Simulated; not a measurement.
Reactions of C$_{2}$H$_{9}$BSi, SMILES `CB[SiH2]C`.

Computed with an electronic-structure code on PBE0-D4/def2-TZVP structures; ΔE is electronic, products minus reactants. CCSD(T)/CBS adds triple-zeta CCSD(T) − MP2 to the extrapolated MP2 energy (def2 sets, frozen cores). This one scheme is used for every species. Functionals use def2-TZVPP. Triplets are unrestricted, without spin–orbit coupling. For Ga, Se, V outer-core shells are correlated without core-valence functions, which leaves a few kJ/mol of doubt a bond. Scalar relativity is left out up to krypton. One conformer a species, not always the lowest. Close contacts that the SMILES don't draw, and that count in the energies: Al···F 2.01 Å in `CB(F)[NH][AlH2]`.

```tsv
reaction	CCSD(T)/CBS(def2) (kcal/mol)
`CB[SiH2]C` + `N=C[SeH]` → `C/N=C/[SeH]` + `B[SiH2]C`	?
`CB[SiH2]C` → `CB[SiH3]` + `[CH2]` (triplet)	113.1
`CB[SiH2]C` + `[SH][GaH2]` → `C[SiH2][S][GaH2]` + `BC`	-21.2
`CB[SiH2]C` + `C[Si@H](F)[C@@H](F)Cl` → `CB[SiH](C)F` + `C[SiH2]C(F)Cl`	?
`CB[SiH2]C` + `CS[SiH2]BO` → `CB[SiH2]SC` + `C[SiH2]BO`	-1.7
`CB[SiH2]C` + `CB(F)[NH][AlH2]` → `C[SiH2]B[NH][AlH2]` + `CB(C)F`	?
`CB[SiH2]C` + `[O]=[V]([OH])([OH])[OH]` → `C[O][V](=[O])([OH])[OH]` + `B[SiH2]C`	24.0
`CB[SiH2]C` + `BS` → `BS[SiH2]C` + `BC`	-18.2
`CB[SiH2]C` + NH₃ → `CBN` + `C[SiH3]`	-39.0
`CB[SiH2]C` + `NCF` → `CBNCF` + `C[SiH3]`	-38.1
```

Task: Fill in the missing values. (Estimate.)

Result: Computed: `CB[SiH2]C` + `N=C[SeH]` → `C/N=C/[SeH]` + `B[SiH2]C`: +16.1 kcal/mol; `CB[SiH2]C` + `C[Si@H](F)[C@@H](F)Cl` → `CB[SiH](C)F` + `C[SiH2]C(F)Cl`: +1.0 kcal/mol; `CB[SiH2]C` + `CB(F)[NH][AlH2]` → `C[SiH2]B[NH][AlH2]` + `CB(C)F`: -0.6 kcal/mol.

Largest T1 diagnostic: 0.032, for `[O]=[V]([OH])([OH])[OH]`, so its coupled-cluster energy is less sure.

Wall-clock times of runs on species here (3 to 14 atoms): PBE0-D4/def2-TZVPP single point (27 runs), 0.46 to 6.5 s each on 2 to 4 threads, plus one NVIDIA H100 GPU for one of the runs; PBE0-D4/def2-TZVP vibrational analysis (19 runs), 1.9 s to 4.3 min each on 2 to 4 threads, plus one NVIDIA H100 GPU for 2 of the runs. They ran on various AMD EPYC, Arm Neoverse and Intel Xeon processors (where recorded). Some hosts and some GPUs were shared with other jobs. The program was a development build.
